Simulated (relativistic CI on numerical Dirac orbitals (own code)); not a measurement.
## Es⁵⁶⁺: computed level list

Calculated at this level of theory: Dirac-Coulomb-Breit CI, separate exchange-only KLI orbitals for each configuration, QED by a radiative potential, unscaled Slater integrals (own radial code, finite nucleus).

Configuration list (outside the closed core [Ar] 3d10): 4s2 4p6 4d7, 4s2 4p6 4d6 4f, 4s2 4p5 4d8, 4s2 4p5 4d7 4f, 4s 4p6 4d8, 4s 4p6 4d7 4f, 4s2 4p6 4d6 5s, 4s2 4p6 4d5 4f 5s, 4s2 4p6 4d6 5p, 4s2 4p5 4d7 5s, 4s2 4p6 4d6 5f, 4p6 4d8 4f, 4s2 4p6 4d5 5s 5p, 4s2 4p6 4d6 6s, 4s 4p6 4d7 5s, 4p6 4d9, 4p5 4d10, 4p5 4d9 4f, 4s2 4p6 4d5 5s2, 4s2 4p6 4d4 4f 5s2, 4s2 4p5 4d5 4f 5s2, 4s 4p6 4d5 4f 5s2, 4p6 4d8 5s, 4p5 4d9 5s, 4p5 4d8 4f 5s, 4p6 4d7 5s2, 4p6 4d6 4f 5s2, 4p5 4d8 5s2, 4p5 4d7 4f 5s2. Double excitations out of closed p, d and f shells are left out; levels of such configurations are missing from the list, as are those of other unlisted configurations, and high levels can miss mixing partners.

The lowest level is 4s2 4p6 4d7 4F_9/2, with 53 % of that term; Hund's rules for 4s2 4p6 4d7 give 4F with J = 9/2, in agreement.

```csv
No.,Configuration,Term,J,E (eV),%,Next component (%),Lifetime (s)
1,4s2 4p6 4d7,4F,9/2,0.000,53,39 2G,
2,4s2 4p6 4d7,2P,3/2,8.047,49,29 2D,
3,4s2 4p6 4d7,2D,5/2,13.565,52,22 4P,1.38e-01
4,4s2 4p6 4d7,4F,7/2,79.880,81,17 2G,1.47e-07
5,4s2 4p6 4d7,4F,9/2,83.896,40,37 2H,2.66e-07
6,4s2 4p6 4d7,4P,3/2,86.274,37,32 2D,1.59e-07
7,4s2 4p6 4d7,4P,5/2,87.535,56,21 2D,2.74e-07
8,4s2 4p6 4d7,2P,1/2,88.343,51,49 4P,2.21e-07
9,4s2 4p6 4d7,2H,11/2,89.119,99,1 4s2 4p5 4d7 4f 2H,3.07e-06
10,4s2 4p6 4d7,2F,7/2,93.923,61,36 2G,1.26e-06
11,4s2 4p6 4d7,2F,5/2,95.941,56,35 2D,6.22e-07
12,4s2 4p6 4d7,2D,3/2,108.502,88,7 2P,4.48e-07
13,4s2 4p6 4d7,4F,5/2,164.328,68,27 2D,8.26e-08
14,4s2 4p6 4d7,4P,3/2,166.882,37,36 4F,9.83e-08
15,4s2 4p6 4d7,2H,9/2,169.922,55,38 2G,1.56e-07
16,4s2 4p6 4d7,4P,1/2,170.602,51,49 2P,1.29e-07
17,4s2 4p6 4d7,2G,7/2,171.458,47,37 2F,1.55e-07
18,4s2 4p6 4d7,2D,5/2,187.223,65,22 2F,1.30e-07
19,4s2 4p6 4d7,2D,3/2,253.426,50,28 4F,6.32e-08
20,4s2 4p6 4d6 4f,4G°,9/2,312.134,22,19 2H°,1.61e-10
21,4s2 4p6 4d6 4f,4F°,7/2,316.073,20,15 2G°,1.23e-10
22,4s2 4p6 4d6 4f,4H°,11/2,316.303,21,18 2H°,1.01e-08
23,4s2 4p6 4d6 4f,4D°,5/2,318.505,20,18 4F°,2.19e-10
24,4s2 4p6 4d6 4f,4D°,3/2,319.345,26,20 2D°,9.48e-10
25,4s2 4p6 4d6 4f,4D°,1/2,319.448,55,29 2P°,2.11e-10
26,4s2 4p6 4d6 4f,2F°,5/2,321.915,23,22 4F°,2.75e-10
27,4s2 4p6 4d6 4f,2I°,13/2,322.162,23,19 4H°,1.95e-06
28,4s2 4p6 4d6 4f,4P°,3/2,323.277,17,15 4D°,1.29e-10
29,4s2 4p6 4d6 4f,2H°,9/2,325.183,23,22 2G°,3.33e-09
30,4s2 4p6 4d6 4f,2G°,7/2,327.422,20,19 4F°,1.90e-09
```

Energies count from the lowest computed level; ° marks odd parity; lifetimes are radiative, by E1, M1, E2, M2, E3 decay to levels of this space only; some are left blank where a channel outside the calculation adds to the decay or the decay crosses a small, uncertain gap.

The mean weight of the leading LS term, summed over parents, in these 30 levels is 46 %, and that of the leading jj configuration (from the same eigenvectors) 98 %, so jj coupling describes them better and the LS labels are nominal.

At this charge energies of transitions that change n are usually good to better than 1 %, and those within a shell (Δn = 0) to a few per cent.

LS names give the leading component of a level, which can be under half, so a name can repeat, a term be missing and a line seem to break the LS rules.

The calculation behind this took 8 s of wall time on one thread of AMD EPYC 9R45 (Zen 5). The host was shared with other jobs, which can slow a run.
